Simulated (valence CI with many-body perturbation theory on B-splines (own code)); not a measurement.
Ac⁶⁺: electric-dipole lines

Method: valence CI with perturbative core correlation (CI+MBPT): five valence electrons over a frozen Dirac-Fock core [Xe] 4f14 5d10, radial functions for each j: 11 s, 11 p, 10 d, 8 f, 5 g, 2 h, with the one-electron correlation potential Σ1 (screened to all orders), the two-electron term Σ2, the three-electron term Σ3, Breit, model QED; selected single and double excitations, second order for the rest, scaled by the run's own slope (own B-spline code, finite nucleus).

Against measured spectra of neutral and singly charged lanthanides and actinides this method errs by a few hundred cm⁻¹ within a configuration and by up to about 5,000 between configurations. No measured spectrum was set against this ion. As an estimate, levels hold to about 250 cm⁻¹ or 0.2 % of their energy and the worst to 1 %, as in measured heavy ions of charge 2 to 7; those with d or f electrons hold less well. Among the levels kept, up to 2300 cm⁻¹ of a level comes from second order outside the variational space, and about a tenth of that is noise between levels of different J, which matters for small intervals.

Lines 151 to 200 of 529 in falling wavelength, among levels below 395220 cm⁻¹, chosen from the strongest by gf and those to the six lowest levels. Wavelengths and rates use the calculated energies, so an error of 400 cm⁻¹ moves a line at 1046 Å by 0.42 % and its rate by three times that or more. Electric multipoles are in the length gauge, E1 and E2 with the static RPA response of the core. Weak lines are less certain than strong ones. Lines between different terms over intervals too small for the method are left out, as are lines whose strength nearly cancels. Where a level lies close to another of its J and parity, the split of strength between their lines is uncertain. The highest levels of a list are the least certain.

Levels are named by their leading jj configuration (3d3/2^4 stands for four electrons in 3d with j = 3/2), which in mixed levels can hold well under half, so a name can repeat and another be missing. Letters in brackets count levels of one name in rising energy.

```
λ vac (Å)                                Upper                               Lower   A (s⁻¹)  S (a.u.)
     1046   (6s^2 6p1/2 6p3/2 7p1/2) J=3/2 [b]  (6s^2 6p1/2 6p3/2 6d3/2) J=1/2 [b]  1.99e+08  4.48e-01
     1038   (6s^2 6p1/2 6p3/2 7p3/2) J=3/2 [b]  (6s^2 6p1/2 6p3/2 6d5/2) J=5/2 [c]  7.37e+08  1.63e+00
     1037       (6s^2 6p1/2 6p3/2 7p3/2) J=7/2  (6s^2 6p1/2 6p3/2 6d5/2) J=5/2 [c]  1.13e+08  4.97e-01
     1025       (5f7/2 6s^2 6p1/2 6d3/2) J=3/2          (6s^2 6p1/2^2 7p1/2) J=1/2  1.71e+08  3.63e-01
     1022   (5f5/2 5f7/2 6s^2 6p1/2) J=3/2 [c]  (6s^2 6p1/2 6p3/2 6d3/2) J=5/2 [b]  2.89e+08  6.08e-01
     1010   (6s^2 6p1/2 6p3/2 7p3/2) J=5/2 [b]  (6s^2 6p1/2 6p3/2 6d5/2) J=5/2 [c]  1.63e+08  4.99e-01
     1004   (6s 6p1/2^2 6p3/2 6d3/2) J=3/2 [a]  (6s^2 6p1/2 6p3/2 6d5/2) J=5/2 [b]  4.02e+08  8.02e-01
     1003   (6s^2 6p1/2 6p3/2 7p3/2) J=3/2 [b]  (6s^2 6p1/2 6p3/2 6d5/2) J=3/2 [c]  8.85e+08  1.76e+00
     1001   (6s^2 6p1/2 6p3/2 7p1/2) J=3/2 [b]  (6s^2 6p1/2 6p3/2 6d3/2) J=5/2 [b]  3.86e+08  7.64e-01
     1000   (6s^2 6p1/2 6p3/2 7p3/2) J=1/2 [a]      (6s^2 6p1/2 6p3/2 6d5/2) J=1/2  3.11e+08  3.07e-01
    998.8   (6s^2 6p1/2 6p3/2 7p3/2) J=3/2 [a]  (6s^2 6p1/2 6p3/2 6d5/2) J=5/2 [b]  5.59e+08  1.10e+00
    993.4   (6s^2 6p1/2 6p3/2 7p3/2) J=3/2 [a]      (6s^2 6p1/2 6p3/2 6d5/2) J=1/2  1.34e+08  2.59e-01
    980.4           (5f7/2^2 6s^2 6p1/2) J=1/2  (6s^2 6p1/2 6p3/2 6d5/2) J=3/2 [b]  2.91e+08  2.70e-01
    979.1   (6s^2 6p1/2 6p3/2 7p1/2) J=5/2 [a]  (6s^2 6p1/2 6p3/2 6d5/2) J=7/2 [a]  1.20e+08  3.34e-01
    962.8       (6s^2 6p1/2 6p3/2 7p1/2) J=1/2  (6s^2 6p1/2 6p3/2 6d3/2) J=1/2 [a]  9.79e+08  8.63e-01
    956.9   (6s^2 6p1/2 6p3/2 7p3/2) J=3/2 [b]  (6s^2 6p1/2 6p3/2 6d5/2) J=5/2 [b]  4.17e+08  7.21e-01
    955.8           (6s^2 6p1/2^2 7p1/2) J=1/2          (6s^2 6p1/2^2 6d3/2) J=3/2  3.30e+09  2.85e+00
    954.8   (6s^2 6p1/2 6p3/2 7p1/2) J=5/2 [b]  (6s^2 6p1/2 6p3/2 6d5/2) J=7/2 [a]  1.32e+08  3.40e-01
    954.4   (6s^2 6p1/2 6p3/2 7p3/2) J=1/2 [a]  (6s^2 6p1/2 6p3/2 6d5/2) J=3/2 [b]  6.46e+08  5.55e-01
    952.8   (6s^2 6p1/2 6p3/2 7p1/2) J=5/2 [a]      (6s^2 6p1/2 6p3/2 6d3/2) J=7/2  7.81e+08  2.00e+00
    952.8       (6s^2 6p1/2 6p3/2 7p1/2) J=1/2  (6s^2 6p1/2 6p3/2 6d3/2) J=3/2 [a]  1.19e+09  1.01e+00
    951.9   (6s^2 6p1/2 6p3/2 7p3/2) J=3/2 [b]      (6s^2 6p1/2 6p3/2 6d5/2) J=1/2  1.57e+08  2.67e-01
    947.5       (6s^2 6p1/2 6p3/2 7p3/2) J=7/2  (6s^2 6p1/2 6p3/2 6d5/2) J=7/2 [b]  1.33e+08  4.48e-01
    945.5   (5f5/2 6s 6p1/2 6p3/2^2) J=1/2 [b]          (6s^2 6p1/2^2 7p1/2) J=1/2  3.60e+08  3.01e-01
    939.0   (6s^2 6p1/2 6p3/2 7p1/2) J=3/2 [a]  (6s^2 6p1/2 6p3/2 6d3/2) J=3/2 [a]  4.31e+08  7.05e-01
    935.7   (6s^2 6p1/2 6p3/2 7p1/2) J=3/2 [a]  (6s^2 6p1/2 6p3/2 6d3/2) J=5/2 [a]  1.08e+09  1.75e+00
    932.0           (6s^2 6p1/2^2 7p3/2) J=3/2          (6s^2 6p1/2^2 6d5/2) J=5/2  2.07e+09  3.30e+00
    929.8   (6s^2 6p1/2 6p3/2 7p1/2) J=5/2 [b]      (6s^2 6p1/2 6p3/2 6d3/2) J=7/2  9.02e+08  2.15e+00
    924.8   (6s^2 6p1/2 6p3/2 7p3/2) J=5/2 [b]  (6s^2 6p1/2 6p3/2 6d5/2) J=7/2 [b]  1.91e+09  4.48e+00
    915.8           (6s^2 6p1/2^2 6f5/2) J=5/2  (6s^2 6p1/2 6p3/2 6d3/2) J=5/2 [b]  2.55e+08  5.81e-01
    915.1              (6s^2 6p1/2^2 8s) J=1/2          (6s^2 6p1/2^2 7p1/2) J=1/2  1.08e+09  8.17e-01
    914.6           (6s^2 6p1/2^2 6f7/2) J=7/2  (6s^2 6p1/2 6p3/2 6d3/2) J=5/2 [b]  1.34e+08  4.05e-01
    913.3   (6s^2 6p1/2 6p3/2 7p3/2) J=5/2 [a]  (6s^2 6p1/2 6p3/2 6d3/2) J=5/2 [b]  1.38e+08  3.12e-01
    910.8   (5f5/2 5f7/2 6s^2 6p1/2) J=3/2 [b]  (6s^2 6p1/2 6p3/2 6d3/2) J=3/2 [a]  3.82e+08  5.70e-01
    907.7   (5f5/2 5f7/2 6s^2 6p1/2) J=3/2 [b]  (6s^2 6p1/2 6p3/2 6d3/2) J=5/2 [a]  8.24e+08  1.22e+00
    899.1   (6s^2 6p1/2 6p3/2 7p3/2) J=1/2 [b]  (6s^2 6p1/2 6p3/2 6d5/2) J=3/2 [c]  6.74e+08  4.83e-01
    898.0   (6s^2 6p1/2 6p3/2 7p1/2) J=5/2 [a]  (6s^2 6p1/2 6p3/2 6d3/2) J=5/2 [a]  2.31e+08  4.95e-01
    886.6           (6s^2 6p1/2^2 6f7/2) J=7/2      (6s^2 6p1/2 6p3/2 6d5/2) J=9/2  3.34e+08  9.19e-01
    883.2       (6s 6p1/2^2 6p3/2 6d3/2) J=7/2  (6s^2 6p1/2 6p3/2 6d3/2) J=5/2 [b]  9.25e+07  2.52e-01
    877.5   (6s^2 6p1/2 6p3/2 7p1/2) J=5/2 [b]  (6s^2 6p1/2 6p3/2 6d3/2) J=5/2 [a]  3.54e+08  7.09e-01
    870.8   (6s^2 6p1/2 6p3/2 6d5/2) J=5/2 [a]                (6s^2 6p3/2^3) J=3/2  3.45e+07  6.74e-02
    857.1       (6s 6p1/2^2 6p3/2 6d3/2) J=7/2      (6s^2 6p1/2 6p3/2 6d5/2) J=9/2  1.12e+08  2.79e-01
    848.9      (5f7/2 6s 6p1/2^2 6p3/2) J=11/2     (5f7/2 6s^2 6p1/2 6p3/2) J=11/2  1.97e+08  7.13e-01
    845.6      (5f7/2 6s 6p1/2 6p3/2^2) J=13/2         (5f7/2 6s^2 6p3/2^2) J=11/2  8.97e+07  3.75e-01
    836.9           (6s^2 6p1/2^2 6f5/2) J=5/2  (6s^2 6p1/2 6p3/2 6d5/2) J=7/2 [a]  1.00e+09  1.74e+00
    836.7           (6s 6p1/2^2 6p3/2^2) J=5/2          (6s^2 6p1/2 6p3/2^2) J=5/2  9.07e+07  1.57e-01
    834.8   (6s^2 6p1/2 6p3/2 7p3/2) J=5/2 [a]  (6s^2 6p1/2 6p3/2 6d5/2) J=7/2 [a]  1.71e+09  2.95e+00
    834.3   (6s^2 6p1/2 6p3/2 7p3/2) J=5/2 [b]  (6s^2 6p1/2 6p3/2 6d3/2) J=5/2 [b]  1.27e+08  2.19e-01
    833.6  (5f7/2 6s 6p1/2 6p3/2^2) J=11/2 [b]          (5f7/2 6s^2 6p3/2^2) J=9/2  9.24e+07  3.17e-01
    829.6   (6s 6p1/2^2 6p3/2 6d3/2) J=3/2 [a]  (6s^2 6p1/2 6p3/2 6d5/2) J=5/2 [a]  4.75e+08  5.36e-01
```

Timing: the calculation behind this needed 15 min on one thread of Intel Xeon at 2.3 GHz. The host was shared, so the time is rough.
